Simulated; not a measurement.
Trial structure: GeF2Cl2, start shape: square planar, trans Cl/F, Cl/F.

```xyz
5

Ge     0.0882     0.0882     0.0000
F      1.8233     0.0882     0.0000
F      0.0882     1.8233     0.0000
Cl    -2.0880     0.0882     0.0000
Cl     0.0882    -2.0880     0.0000
```
Charge 0, spin multiplicity 1.

Question: What does the optimisation end at, by PBE0/def2-TZVP, restricted?

Answer: After 6 energy evaluations the energy has fallen by 0.80 kcal/mol and the intended bonds are there, in a shape that is square planar, trans Cl/F, Cl/F. The end point (C2v): first-order saddle, 153i cm⁻¹. The lowest imaginary mode moves mainly F2, F3. The symmetry of the start probably held the run here.
Displaced along the imaginary mode, the structure relaxes by a further 47.8 kcal/mol and now the bonds are those of the previous point, in a shape that is tetrahedral (now against before: Cl–Ge 2.10 against 2.15 Å; sorted bond angles differing by up to 68°). The end point (C2v): minimum.

Final distances Ge1–F2 1.705 Å, Ge1–F3 1.705 Å, Ge1–Cl4 2.097 Å, Ge1–Cl5 2.097 Å; angles at Ge1 106, 109, 109, 109, 109, 113°.

Bonds are judged by distance (1.2 times the sum of covalent radii, 1.32 for bridging hydrogen, 1.5 where pieces are held stiffly; atoms across a flat four-ring of two O, N, S or halogen bridges, and doubly bridged s-block atoms, are not joined).

The first relaxation and Hessian took about 2.5 core-minutes (a rough figure).
